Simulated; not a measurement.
ClTl (SMILES [Cl][Tl]), singlet, geometry from GFN2-xTB (such geometries of metal compounds can be far from the true shape) (core potentials on Tl).

Input for the program:
Input:
```yaml
crystal:
  periodic: [false, false, false]
  atoms:
    - {symbol: Tl, position_ang: [-0.00000000, -0.00000000, -0.44980442]}
    - {symbol: Cl, position_ang: [0.00000000, 0.00000000, 2.14318575]}
basis:
  gaussian:
    orbitals: def2-TZVP
hamiltonian:
  xc: lc_wpbe
```

Give the number of basis functions at the level LC-WPBE/def2-TZVP.

87

Give the total energy at the level LC-WPBE/def2-TZVP.

-632.699113 Ha
